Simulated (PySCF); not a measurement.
From a computed spectrum to the compound

A species of 9 atoms with charge -1 has these harmonic modes (BP86, small Gaussian bases with core potentials, PySCF 2.14.0):

```json
{"cm⁻¹": "67", "km/mol": "5.4", "symmetry": "b2"}
{"cm⁻¹": "84", "km/mol": "8.3", "symmetry": "a1"}
{"cm⁻¹": "99", "km/mol": "1.1", "symmetry": "b1"}
{"cm⁻¹": "120", "km/mol": "10.4", "symmetry": "b2"}
{"cm⁻¹": "168", "km/mol": "0.0", "symmetry": "a2"}
{"cm⁻¹": "220", "km/mol": "15.6", "symmetry": "b1"}
{"cm⁻¹": "261", "km/mol": "0.1", "symmetry": "a1"}
{"cm⁻¹": "309", "km/mol": "0.9", "symmetry": "b2"}
{"cm⁻¹": "325", "km/mol": "7.3", "symmetry": "b1"}
{"cm⁻¹": "336", "km/mol": "103.0", "symmetry": "b1"}
{"cm⁻¹": "338", "km/mol": "0.0", "symmetry": "b2"}
{"cm⁻¹": "356", "km/mol": "0.0", "symmetry": "a2"}
{"cm⁻¹": "377", "km/mol": "0.1", "symmetry": "a1"}
{"cm⁻¹": "402", "km/mol": "3.1", "symmetry": "a1"}
{"cm⁻¹": "405", "km/mol": "2.4", "symmetry": "b1"}
{"cm⁻¹": "434", "km/mol": "19.7", "symmetry": "a1"}
{"cm⁻¹": "874", "km/mol": "172.5", "symmetry": "b2"}
{"cm⁻¹": "950", "km/mol": "33.7", "symmetry": "a1"}
{"cm⁻¹": "2150", "km/mol": "19.0", "symmetry": "b1"}
{"cm⁻¹": "2152", "km/mol": "3.2", "symmetry": "a1"}
{"cm⁻¹": "2163", "km/mol": "1.4", "symmetry": "a1"}
```

Which species is it, and in which structure?

[ReO2(CN)3]− (doublet):
```xyz
9

Re   -0.1959    0.0000    0.0000
O    -0.9996   -0.0001    1.5376
O    -1.0000    0.0000   -1.5373
C     1.8797    0.0001   -0.0003
N     3.0600    0.0002   -0.0005
C    -0.0059    2.1368    0.0000
N     0.1194    3.3104    0.0000
C    -0.0056   -2.1368    0.0000
N     0.1198   -3.3104    0.0000
```
Ideal gas at 298.15 K and 1 bar: S = 434.2 J/(mol K), Cp = 151.0 J/(mol K), H − H(0 K) = 30.5 kJ/mol (rigid rotor, harmonic modes, spin degeneracy alone). Open shells may have lower solutions than the one found.
 Other answers can fit too; this one was computed.

Run time: the PySCF run behind this (9 atoms in its input) took 2.9 min of wall time on 4 threads of Arm Neoverse V1. The host was shared, so the time is rough.
